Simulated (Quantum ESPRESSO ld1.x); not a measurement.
Input file for ld1.x (Quantum ESPRESSO 7.5):

```
 &input
    atom='Am',
    iswitch=1,
    rel=1,
    lsd=1,
    dft='SLA-VWN',
    config='[Ne] 3s2 3p5',
    verbosity='high',
    prefix='ld1',
    max_out_wfc=37,
    file_charge='ld1.rho',
 /
```

It prints:

```
     Program LD1 v.7.5 starts

     --------------------------- All-electron run ----------------------------

     scalar relativistic calculation

     atomic number is 95.00
     dft =SLA-VWN   lsd =1 sic =0 latt =0  beta=0.20 tr2=1.0E-14
     Exchange-correlation= SLA-VWN
                           (   1   2   0   0   0   0   0)
     mesh =2145 r(mesh) =  99.29777 a.u. xmin = -8.00 dx = 0.00800
     1 Ry =  13.60569312 eV, c = 137.03599908

     n l     nl                  e(Ry)          e(Ha)          e(eV)
     1 0     1S 1( 1.00)   -9752.528676688   -4876.264338344-132689.9123482
     2 0     2S 1( 1.00)   -2254.753493438   -1127.376746719 -30677.4840997
     2 1     2P 1( 3.00)   -1942.647731752    -971.323865876 -26431.0688843
     3 0     3S 1( 1.00)    -891.095376110    -445.547688055 -12123.9702307
     3 1     3P 1( 3.00)    -801.849069043    -400.924534522 -10909.7123644
     1 0     1S 2( 1.00)   -9752.120060289   -4876.060030144-132684.3528389
     2 0     2S 2( 1.00)   -2254.425974833   -1127.212987417 -30673.0279821
     2 1     2P 2( 3.00)   -1942.238521924    -971.119260962 -26425.5013010
     3 0     3S 2( 1.00)    -890.202329095    -445.101164547 -12111.8197070
     3 1     3P 2( 2.00)    -800.960702722    -400.480351361 -10897.6255248

     final scf error:  5.8E-15 reached in  15 iterations

     Etot =  -45116.474903 Ry,  -22558.237451 Ha, -613840.912319 eV
     Total magnetization:    1.00 Bohr mag.

     Ekin =   56512.195202 Ry,   28256.097601 Ha,  768887.585623 eV
     Encl = -104986.916687 Ry,  -52493.458343 Ha,-1428419.770369 eV
     Eh   =    3807.788410 Ry,    1903.894205 Ha,   51807.600578 eV
     Exc  =    -449.541827 Ry,    -224.770914 Ha,   -6116.328150 eV

     normalization and overlap integrals

     s(1S/1S) =  1.000000  <r> =   0.0130  <r2> =    0.0002  r(max) =   0.0076
     s(1S/2S) = -0.059192
     s(1S/3S) = -0.027299
     s(2S/2S) =  1.000000  <r> =   0.0541  <r2> =    0.0035  r(max) =   0.0459
     s(2S/3S) = -0.018205
     s(2P/2P) =  1.000000  <r> =   0.0508  <r2> =    0.0032  r(max) =   0.0394
     s(2P/3P) = -0.013703
     s(3S/3S) =  1.000000  <r> =   0.1330  <r2> =    0.0202  r(max) =   0.1257
     s(3P/3P) =  1.000000  <r> =   0.1352  <r2> =    0.0212  r(max) =   0.1277
     s(1S/1S) =  1.000000  <r> =   0.0130  <r2> =    0.0002  r(max) =   0.0076
     s(1S/2S) = -0.059193
     s(1S/3S) = -0.027294
     s(2S/2S) =  1.000000  <r> =   0.0541  <r2> =    0.0035  r(max) =   0.0459
     s(2S/3S) = -0.018202
     s(2P/2P) =  1.000000  <r> =   0.0508  <r2> =    0.0032  r(max) =   0.0394
     s(2P/3P) = -0.013700
     s(3S/3S) =  1.000000  <r> =   0.1330  <r2> =    0.0202  r(max) =   0.1257
     s(3P/3P) =  1.000000  <r> =   0.1353  <r2> =    0.0212  r(max) =   0.1277

     ------------------------ End of All-electron run ------------------------
```

Run on one thread of a shared host, so times are rough (Intel(R) Xeon(R) Processor @ 2.60GHz): 0.6 s of CPU time, 0.72 s wall, 15 iterations on 2145 mesh points.
